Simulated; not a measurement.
Program: an electronic-structure code. Geometries: PBE0-D4/def2-TZVP. ΔE: electronic, gas phase. CBS: MP2 limit from def2 TZ/QZ plus the TZ coupled-cluster correction, frozen cores. For Ge, Se outer-core shells are correlated without core-valence functions, which leaves a few kJ/mol of doubt a bond. Scalar relativity is left out up to krypton. One conformer a species, not always the lowest.

Consider the substitution at a C–N bond: `C[NH][GeH]([F])[Cl]` + `N#CC[SeH]` → `C[Se]CC#N` + `[NH2][GeH]([F])[Cl]`.

`C[NH][GeH]([F])[Cl]`:

Cartesian coordinates in Å:
```
C 0.374 -0.112 -1.400
N -0.630 -0.213 -0.353
Ge -0.258 0.384 1.305
F -1.671 0.049 2.238
Cl 1.324 -0.690 2.292
H 1.186 -0.843 -1.311
H 0.821 0.885 -1.388
H -0.097 -0.238 -2.377
H -1.119 -1.097 -0.359
H 0.071 1.874 1.352
```

`N#CC[SeH]`:

```xyz
7

N    -2.395    0.303   -0.747
C    -1.363    0.157   -0.262
C    -0.062   -0.025    0.336
Se    1.303   -0.026   -1.085
H    -0.031   -0.977    0.864
H     0.141    0.790    1.029
H     2.406   -0.222   -0.134
```

`C[Se]CC#N`:

```xyz
10

C     0.325    1.429   -0.667
Se   -1.227    0.277   -0.824
C    -0.753   -0.961    0.619
C     0.551   -1.547    0.413
N     1.606   -1.972    0.242
H     0.334    1.933    0.298
H     1.234    0.848   -0.813
H     0.234    2.168   -1.463
H    -1.521   -1.735    0.618
H    -0.782   -0.441    1.577
```

`[NH2][GeH]([F])[Cl]`:

```xyz
7

N    -0.690    0.870    0.422
Ge    0.513   -0.282   -0.270
F     0.656   -1.733    0.676
Cl   -0.244   -0.917   -2.156
H    -1.654    0.579    0.342
H    -0.500    1.186    1.363
H     1.919    0.298   -0.377
```

| species | CCSD(T)/CBS(def2) energy (Eh) |
| --- | --- |
| `C[NH][GeH]([F])[Cl]` | -2731.53480 |
| `N#CC[SeH]` | -2533.28529 |
| `C[Se]CC#N` | -2572.55093 |
| `[NH2][GeH]([F])[Cl]` | -2692.28962 |

**Question.** Work out ΔE.

**Answer.** ΔE = (-2572.55093) + (-2692.28962) − (-2731.53480) − (-2533.28529) = -0.02046 Eh = -0.56 eV.

Largest T1 diagnostic among the species: 0.011.

In def2-TZVPP, CCSD(T) changes the Hartree–Fock value by −0.08 eV (the triples alone add −0.02 eV) and MP2 changes it by −0.15 eV.

Wall-clock times of runs on species here (7 to 10 atoms): PBE0-D4/def2-TZVPP single point (4 runs), 2.9 to 7 s each on 2 to 4 threads; PBE0-D4/def2-TZVP relaxation (4 runs), 20 s to 1.7 min each on 2 to 4 threads, plus one NVIDIA H100 GPU for one of the runs; PBE0-D4/def2-TZVP vibrational analysis (3 runs), 93 s to 4.4 min each on 2 threads, plus one NVIDIA H100 GPU for one of the runs; CCSD(T)/def2-TZVPP single point (4 runs), 6.5 s to 4.2 min each on 2 to 4 threads, plus one NVIDIA H100 GPU for one of the runs. They ran on various AMD EPYC and Arm Neoverse processors (where recorded). Some hosts and some GPUs were shared, so the times are rough. The program was a development build.
